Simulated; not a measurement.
Species: neutral calcium. Configuration: [Ar] 4s2. Method: scalar-relativistic Kohn-Sham, r2SCAN, spin-polarised, spherical densities, finite nucleus; meta-GGA in the generalised Kohn-Sham scheme; Fermi nuclear charge, rms radius 3.4776 fm; computed with a radial shooting solver on a logarithmic mesh with Libxc functionals.

Unscreened Slater integrals over Kohn-Sham orbitals (cm^-1). They are taken over the spin-up orbitals. Empty in this configuration: 3d.

| integral | value |
|---|---|
| F0(4s,4s) | 48575 |
| F0(4s,3p) | 62420 |
| G1(4s,3p) | 3419.7 |
| F0(4s,3s) | 62827 |
| G0(4s,3s) | 2274.9 |
| F0(4s,3d) | 57190 |
| G2(4s,3d) | 14182 |
| F0(3p,3p) | 156310 |
| F2(3p,3p) | 78607 |
| F0(3p,3s) | 163180 |
| G1(3p,3s) | 108530 |
| F0(3p,3d) | 112220 |
| F2(3p,3d) | 47669 |
| G1(3p,3d) | 58231 |
| G3(3p,3d) | 34305 |
| F0(3s,3s) | 171000 |
| F0(3s,3d) | 115550 |
| G2(3s,3d) | 42222 |
| F0(3d,3d) | 87854 |
| F2(3d,3d) | 37053 |
| F4(3d,3d) | 22447 |

Timing: the calculation behind this needed 0.23 s of wall time on one thread (processor not recorded).
